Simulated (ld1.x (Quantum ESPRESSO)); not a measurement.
lutetium (Lu): excitation energies, all-electron against TM

```
Element                 : lutetium (Lu)
Generator               : ld1.x (Quantum ESPRESSO) 7.5
Type                    : norm-conserving Troullier–Martins (Kleinman–Bylander form)
Functional              : PBE
Relativity              : fully relativistic
Frozen core             : [Kr] 4d10
Valence charge          : 25
Reference configuration : 4f14 5s2 5p6 5d1 6s2 6p0
Partial waves           : 5p (bound): rc 2.30 bohr; 5d (bound): rc 3.15 bohr; 4f (bound): rc 1.25 bohr; 5s (bound): rc 1.65 bohr
Local potential         : the s channel
Core correction         : Bessel-smoothed model core, default radius (core density twice the valence density)
```

Open shells are filled in proportion to 2j + 1 (rel_dist='average').

Occupied shells without a wave of their own: 6s. They enter only through the test configuration that unscreens the potential, and ld1.x also counts them in the model core charge.

Energies are relative to the spin-unpolarised reference configuration 4f14 5s2 5p6 5d1 6s2 6p0; without spin polarisation the order of configurations can differ from experiment. Not all tests gave a result: 3 of 7 tests not solved or not reliable. Left out of the table: 4f14 5s2 5p6 5d1 6s0 6p2 (solver errors, printed error -1.1 eV); 4f14 5s2 5p6 5d0 6s2 6p1 (solver errors, printed error +136 meV); 4f14 5s2 5p6 5d2 6s1 6p0 (solver errors, printed error -7149 eV).

ld1.x takes every shell without a wave as core, so the model core holds the 6s electrons as well and exchange and correlation see them twice. This cancels in the reference configuration, but the file is broken for other ones, and its errors say nothing about a proper core correction.

```json
{"valence configuration": "4f14 5s2 5p6 5d1 6s1 6p0", "charge": "+1", "ΔE all-electron (eV)": "7.367", "error AE − PS (meV)": "-814"}
{"valence configuration": "4f14 5s2 5p6 5d1 6s0 6p0", "charge": "+2", "ΔE all-electron (eV)": "20.647", "error AE − PS (meV)": "-2304"}
{"valence configuration": "4f14 5s2 5p6 5d0 6s0 6p0", "charge": "+3", "ΔE all-electron (eV)": "40.595", "error AE − PS (meV)": "-3286"}
{"valence configuration": "4f14 5s2 5p6 5d2 6s0 6p0", "charge": "+1", "ΔE all-electron (eV)": "9.892", "error AE − PS (meV)": "-1452"}
```

Levels in the configuration 4f14 5s2 5p6 5d0 6s0 6p0:

| level | all-electron (eV) | pseudo (eV) |
| --- | --- | --- |
| 4f j=5/2 | -36.996 | -38.211 |
| 4f j=7/2 | -35.467 | -36.679 |
| 5s j=1/2 | -87.539 | -88.632 |
| 5p j=1/2 | -62.991 | -64.069 |
| 5p j=3/2 | -55.915 | -56.982 |

These tests converged, but a pseudo level misses the all-electron one widely, so the file describes the atom poorly there or has found another state: 4f14 5s2 5p6 5d0 6s0 6p0: empty 6p by 2.6 eV.

A Bessel basis up to 400 Ry misses an occupied level by 0.58 Ry, so cutoffs and ghosts were not judged. The potential misses its own reference levels by up to 0.5 eV.

The run behind this needed 4.7 s (wall time) on one thread (processor not recorded).
